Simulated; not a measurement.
Reactions of CH4BFSSi (`FB1SC1[SiH3]`).

Isolated molecules relaxed with PBE0-D4/def2-TZVP; ΔE leaves out vibrations. CBS: MP2 limit from def2 TZ/QZ plus the TZ coupled-cluster correction, frozen cores. Functionals use def2-TZVPP. For Ga, Mg, Se outer-core shells are correlated without core-valence functions, which leaves a few kJ/mol of doubt a bond. Scalar relativity is left out up to krypton. Each species was taken in one conformer, which may not be the lowest.

```tsv
reaction	PBE0-D4 (kJ/mol)	CCSD(T)/CBS(def2) (kJ/mol)
`FB1SC1[SiH3]` + `N=C[SiH3]` → `N=C([SiH3])[SiH3]` + `FB1CS1`	15	18
`FB1SC1[SiH3]` + `C#C[SeH]` → `C#C[Se][SiH3]` + `FB1CS1`	-60	-57
`FB1SC1[SiH3]` + `CN[SiH](O)O` → `CN([SiH3])[SiH](O)O` + `FB1CS1`	-39	-42
`FB1SC1[SiH3]` + `[OH][GaH][SH]` → `[SiH3][O][GaH][SH]` + `FB1CS1`	-90	-95
`FB1SC1[SiH3]` + `[OH][Mg][OH]` → `[OH][Mg][O][SiH3]` + `FB1CS1`	-108	-116
`FB1SC1[SiH3]` + `C=CCC` → `C=C([SiH3])CC` + `FB1CS1`	9	11
```

Largest T1 diagnostic: 0.014, for `FB1CS1`.

Wall times of runs on species here: PBE0-D4/def2-TZVP vibrational analysis (11 runs), 14 s to 3.5 min each. They ran on 2 to 4 threads of various AMD EPYC, Arm Neoverse and Intel Xeon processors (where recorded), plus one NVIDIA H100 GPU for one of the runs. Some shared hosts and GPUs; development build.
